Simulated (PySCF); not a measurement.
How methods differ on the ionisation energy of Rn²⁺

Rn²⁺ [Xe] 4f14 5d10 6s2 6p4 (3P) → Rn³⁺ [Xe] 4f14 5d10 6s2 6p3 (4S), as a difference of total energies. Calculation: PySCF 2.14, in aug-cc-pVTZ-PP with ECP60MDF (6s5p4d2f, 55 functions); a scalar-relativistic core potential. Correlated levels: valence: 5s2 5p6 5d10 frozen. The calculations carry no spin-orbit coupling.

```tsv
method	ionisation energy (eV)
UHF	27.522
LDA	29.034
PBE	28.665
PBE0	28.670
r2SCAN	28.596
r2SCANh	28.613
BP86	28.858
M06	28.607
HSE06	28.703
MP2 (valence)	28.137
SCS-MP2 (valence)	28.199
```

Task: How much does correlation contribute at MP2 (valence)?

Result: 28.137 − (27.522) = 0.615 eV, measured against UHF.

Spin-orbit coupling is strong in these open shells (close to jj coupling). The scalar numbers leave it out and a first-order estimate fails, so it can dominate the gap to the real levels.

Errors of the correlated levels include the incompleteness of this basis and the frozen core.

For comparison: 29.4 ± 1 eV (semi-empirical (NIST evaluation); NIST Atomic Spectra Database, ionization energies).
